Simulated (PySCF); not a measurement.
Isomers of C7H4ClNO.

All values: PBE0/pcSseg-1 (PySCF) at GFN2-xTB geometries, gas phase, one conformer each.

Question: Rank by dipole moment, highest first.
A. `Clc1ccc2oncc2c1`
B. `Clc1cccc2cnoc12`
C. `ClC1=NC=C2OC=CC2=C1`
D. `ClC1=NOC2=CC=CC=C21`

Answer: C (4.28 D), B (3.96 D), D (3.64 D), A (1.37 D).

All values together:

```json
{"SMILES": "Clc1cccc2cnoc12", "μ (D)": "3.96", "HOMO (eV)": "-7.31", "LUMO (eV)": "-1.63", "lowest IAO charge (e)": "-0.155 (C)", "highest IAO charge (e)": "+0.186 (H)", "lowest Hirshfeld charge (e)": "-0.093 (N)", "highest Hirshfeld charge (e)": "+0.078 (H)"}
{"SMILES": "Clc1ccc2oncc2c1", "μ (D)": "1.37", "HOMO (eV)": "-7.34", "LUMO (eV)": "-1.69", "lowest IAO charge (e)": "-0.170 (C)", "highest IAO charge (e)": "+0.186 (H)", "lowest Hirshfeld charge (e)": "-0.095 (N)", "highest Hirshfeld charge (e)": "+0.078 (H)"}
{"SMILES": "Clc1noc2ccccc12", "μ (D)": "3.64", "HOMO (eV)": "-7.48", "LUMO (eV)": "-1.62", "lowest IAO charge (e)": "-0.179 (C)", "highest IAO charge (e)": "+0.192 (C)", "lowest Hirshfeld charge (e)": "-0.111 (N)", "highest Hirshfeld charge (e)": "+0.069 (C)"}
{"SMILES": "Clc1cc2ccoc2cn1", "μ (D)": "4.28", "HOMO (eV)": "-7.22", "LUMO (eV)": "-1.49", "lowest IAO charge (e)": "-0.277 (N)", "highest IAO charge (e)": "+0.183 (H)", "lowest Hirshfeld charge (e)": "-0.167 (N)", "highest Hirshfeld charge (e)": "+0.075 (H)"}
```

Cost: 4 timed runs behind this (PBE0/pcSseg-1 NMR shielding; inputs of 14 atoms) took 25 s to 1.7 min of wall time each, on one thread of Arm Neoverse V1 or Arm Neoverse V2 (where recorded). Some hosts were shared, so the times are rough.
